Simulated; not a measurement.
The gradient vanishes at this geometry of C2H6GaN (drawn as [H]/N=[CH]\[GaH][CH3]).

```xyz
10

H      1.9875    -0.0778    -0.2636
N      1.9026    -0.4787    -1.2140
C      0.6709    -0.6359    -1.5388
Ga    -0.8977    -0.1660    -0.3610
C     -0.4890     0.5891     1.4242
H      0.5093    -1.0622    -2.5465
H     -2.3882    -0.3919    -0.8485
H     -0.9384    -0.0417     2.2057
H     -0.9440     1.5868     1.5169
H      0.5870     0.6784     1.6256
```
Charge 0, spin multiplicity 1.

Task: A frequency calculation with PBE/def2-TZVP, restricted follows. What does it show?

Result: Minimum. Vibrational wavenumbers (cm⁻¹): 54, 76, 111, 290, 348, 496, 550, 570, 596, 676, 743, 1142, 1168, 1185, 1354, 1400, 1401, 1575, 1878, 2934, 2971, 3046, 3062, 3257. Another start of this set ends 0.34 kcal/mol lower at this level (same bonds; that end against this one: sorted bond angles differing by up to 10°; C–Ga–C–N torsions 180° against 0°; Cs). The multiplicity was held at 1; other spin states were not compared, and one may lie lower.
